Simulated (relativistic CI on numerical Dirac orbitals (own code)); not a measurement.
Radial Dirac CI calculation of Po³⁺.

Command:

```sh
python run_levels.py task.json out
```

Input:

```
atom Po  Z=84  charge=3  electrons=81
nucleus A=209  rms_radius_fm=5.5628
hamiltonian dirac-coulomb  breit=on  qed=on  c_scale=1
orbitals kli  potential=per-configuration
slater_scale 1
correlation none
mixing on
grid step=0.0125 r_max=64.9
scf mixing=0.2 start=previous max_iterations=150 tolerance=2e-08 node_fill=0
configurations
  [Xe] 4f14 5d10 6s2 6p
end
```

Output:

```
SCF 1: [Xe] 4f14 5d10 6s2 6p
 iter      energy (Ha)   residual   last orbital (Ha)
    1    -22227.419350   5.79e-01     -1.03006
    2    -22228.243098   3.74e-01     -1.08539
    3    -22228.941384   8.54e-02     -1.20733
    4    -22228.987430   2.75e-02     -1.24167
    5    -22228.997234   4.02e-03     -1.23096
    6    -22228.997531   1.23e-03     -1.22758
    7    -22228.997679   2.67e-03     -1.22502
    8    -22228.997733   7.48e-05     -1.22616
    9    -22228.997741   3.11e-06     -1.22619
   10    -22228.997741   2.22e-06     -1.22619
   11    -22228.997741   8.84e-08     -1.22619
   12    -22228.997741   2.70e-08     -1.22619
   13    -22228.997741   1.62e-09     -1.22619
orbital energies (Ha): 5s -7.4993  5p1/2 -5.8395  5p3/2 -4.8515  5d3/2 -2.5063  5d5/2 -2.3797  6s -1.7514  6p1/2 -1.3557  6p3/2 -1.2262
configuration averages (Ha): Dirac-Coulomb, Breit, QED
  6p                          -22228.997741   26.990048   18.659473
levels: no., configuration, term, J, E (cm-1), weight
   1 6p                     2P*  1/2              0.0  1.00
   2 6p                     2P*  3/2          28491.9  1.00
lowest total energy -22183.434765 Ha
end: converged
```

Against the reference input this run has: SCF mixing 0.2, node fill of the KLI weights 0, start potential previous. The reference run ends at -22183.448203 Ha with Breit and QED terms.

With so few configurations and no correlation, terms lie too far apart (by 10 to 50 % or more near neutrality), their order can be wrong, and levels of other configurations are missing.
